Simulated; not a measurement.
A set of 12 reactions (stannylene extrusion), with CCSD(T)/CBS values in kJ/mol:

| reaction | ΔE |
| --- | --- |
| `C[O][SnH]([CH3])[SeH]` → `C[O][Sn][CH3]` + H₂Se | 112.5 |
| `[Cl][Sn]([Cl])([Cl])[Br]` → `ClBr` + `[Cl][Sn][Cl]` | 273.3 |
| `C[O][Sn]([F])([F])[F]` → F₂ + `C[O][Sn][F]` | 582.9 |
| `C[CH2][SnH]([F])[F]` → `C[CH2][Sn][F]` + H–F | 90.3 |
| `B[CH2][SnH]([Cl])[Cl]` → `[Cl][Sn][Cl]` + `BC` | -16.7 |
| `CC[N](C)[SnH]([F])[Cl]` → `[F][Sn][Cl]` + `CCNC` | -30.8 |
| `C[N](C)[SnH]([N](C)C)[N](C)C` → `C[N](C)[Sn][N](C)C` + `CNC` | -26.9 |
| `[Cl][Sn]([Cl])([Cl])[Br]` → Cl₂ + `[Cl][Sn][Br]` | 299.1 |
| `C[CH2][SnH]([F])[F]` → `[F][Sn][F]` + `CC` | -59.7 |
| `[CH3][Sn]([F])([F])[I]` → `[F][Sn][F]` + `CI` | 108.4 |
| `C[S][Sn]([S]C)([S]C)[S]C` → `CSSC` + `C[S][Sn][S]C` | 153.6 |
| `[CH3][Sn]([F])([F])[I]` → `FI` + `[CH3][Sn][F]` | 366.0 |

Computed with an electronic-structure code on PBE0-D4/def2-TZVP structures; ΔE is electronic, products minus reactants. CBS: MP2 limit from def2 TZ/QZ plus the TZ coupled-cluster correction, frozen cores. This one scheme is used for every species. DFT in def2-TZVPP. B3LYP here is the variant with VWN-RPA as its local correlation; programs differ in this. def2 core potentials past Kr. For Br, I, Se, Sn outer-core shells are correlated without core-valence functions, which leaves a few kJ/mol of doubt a bond. Scalar relativity is left out up to krypton. One conformer a species, not always the lowest.

Task: Give the mean, mean absolute and largest difference (level minus CCSD(T)/CBS, kJ/mol) for: r2SCAN-D4, B3LYP-D4, ωB97M-V, B2PLYP, r2SCAN, B3LYP, MP2/def2-TZVPP, SCS-MP2/def2-TZVPP, CCSD/def2-TZVPP, CCSD(T)/def2-TZVPP, HF/def2-QZVPP, MP2/def2-QZVPP, SCS-MP2/def2-QZVPP, MP2/CBS(def2). (Estimate.)

Result: The calculation gave: 
```csv
level,mean,mean absolute,largest
r2SCAN-D4,-7.7,9.3,-20.6
B3LYP-D4,-32.9,32.9,-49.3
ωB97M-V,-10.1,10.4,-22.8
B2PLYP,-28.0,28.0,-38.5
r2SCAN,-11.1,12.5,-26.8
B3LYP,-50.0,50.0,-66.2
MP2/def2-TZVPP,2.9,5.1,14.3
SCS-MP2/def2-TZVPP,-8.7,8.7,-14.4
CCSD/def2-TZVPP,-5.7,5.7,-11.1
CCSD(T)/def2-TZVPP,-3.1,4.8,-17.3
HF/def2-QZVPP,-7.9,18.2,46.9
MP2/def2-QZVPP,4.8,6.6,20.8
SCS-MP2/def2-QZVPP,-5.6,6.7,-9.9
MP2/CBS(def2),6.0,8.5,24.5
```

The largest T1 diagnostic in the set is 0.017, for `C[O][Sn][F]` (customary mark 0.02).

CCSD(T)/CBS is a level of theory with its own doubt, and the functionals carry their triple-zeta basis error, so these figures describe this set and don't rank the functionals.

Wall-clock times of runs on species here (2 to 29 atoms): PBE0-D4/def2-TZVPP single point (31 runs), 0.15 to 9.5 s each on 2 to 11 threads, plus one NVIDIA H100 GPU for 6 of the runs; B97M-V/def2-TZVPP single point (30 runs), 0.45 to 25 s each on 2 to 11 threads, plus one NVIDIA H100 GPU for 5 of the runs; CCSD(T)/def2-TZVPP single point (31 runs), 0.25 s to 10 min each on 2 to 11 threads, plus one NVIDIA H100 GPU for 8 of the runs; PBE0-D4/def2-TZVP vibrational analysis (27 runs), 1.2 s to 9.3 min each on 2 to 4 threads, plus one NVIDIA H100 GPU for 3 of the runs. They ran on various AMD EPYC and Arm Neoverse processors (where recorded). Some hosts and some GPUs were shared, and the program was a development build.
